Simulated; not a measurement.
Ra+, 87 electrons, occupied as [Xe] 4f14 5d10 6s1 6p6 7s1 6d1 (not the ground configuration). All-electron calculation, non-relativistic Kohn-Sham, exchange-only LDA, spin-polarised, spherical densities, point nucleus; open shells are filled with parallel spins first (spin-orbit coupling, left out, can overturn this in heavy ions); relativity is left out, which matters for an element this heavy. Program: a radial shooting solver on a logarithmic mesh with Libxc functionals.

Local quantities along the radius. ELF = 1/(1 + alpha^2) is the electron localisation function; alpha = (tau - tau_W)/tau_unif compares the Pauli kinetic energy density with that of the uniform gas (summed over spins); s = |grad rho|/(2 (3 pi^2)^(1/3) rho^(4/3)) is the reduced gradient.

| r (bohr) | ELF | alpha | s |
|---|---|---|---|
| 0.000919 | 0.999 | 0.02477 | 0.3805 |
| 0.001266 | 0.999 | 0.02689 | 0.3882 |
| 0.001757 | 0.999 | 0.03021 | 0.3994 |
| 0.002419 | 0.999 | 0.03536 | 0.4147 |
| 0.003332 | 0.998 | 0.04394 | 0.4365 |
| 0.004588 | 0.997 | 0.05930 | 0.4677 |
| 0.006319 | 0.992 | 0.08948 | 0.5120 |
| 0.008771 | 0.975 | 0.1587 | 0.5749 |
| 0.01208 | 0.902 | 0.3290 | 0.6479 |
| 0.01663 | 0.637 | 0.7548 | 0.6814 |
| 0.02291 | 0.351 | 1.360 | 0.5379 |
| 0.03155 | 0.425 | 1.162 | 0.3002 |
| 0.04379 | 0.679 | 0.6871 | 0.2956 |
| 0.06031 | 0.648 | 0.7365 | 0.4135 |
| 0.08305 | 0.394 | 1.239 | 0.3710 |
| 0.1144 | 0.539 | 0.9246 | 0.2246 |
| 0.1575 | 0.663 | 0.7133 | 0.3760 |
| 0.2187 | 0.324 | 1.446 | 0.3547 |
| 0.3011 | 0.608 | 0.8031 | 0.1811 |
| 0.4147 | 0.679 | 0.6875 | 0.4597 |
| 0.5711 | 0.272 | 1.635 | 0.5144 |
| 0.7864 | 0.655 | 0.7262 | 0.3282 |
| 1.083 | 0.567 | 0.8741 | 0.6686 |
| 1.503 | 0.274 | 1.628 | 0.6076 |
| 2.07 | 0.653 | 0.7292 | 0.6421 |
| 2.851 | 0.414 | 1.190 | 1.119 |
| 3.926 | 0.278 | 1.613 | 1.310 |
| 5.407 | 0.566 | 0.8754 | 1.994 |
| 7.506 | 0.451 | 1.102 | 5.340 |
| 10.34 | 0.050 | 4.349 | 20.56 |

On this mesh the ELF has minima near r = 0.027, 0.083, 0.22, 0.57, 1.5, 3.3 bohr, which separate the shells, and maxima near 0.051 (0.71), 0.16 (0.66), 0.35 (0.72), 0.92 (0.72), 2.1 (0.65), 6.4 (0.58).

Run time: the run behind this needed 0.35 s of wall time on one thread (processor not recorded).
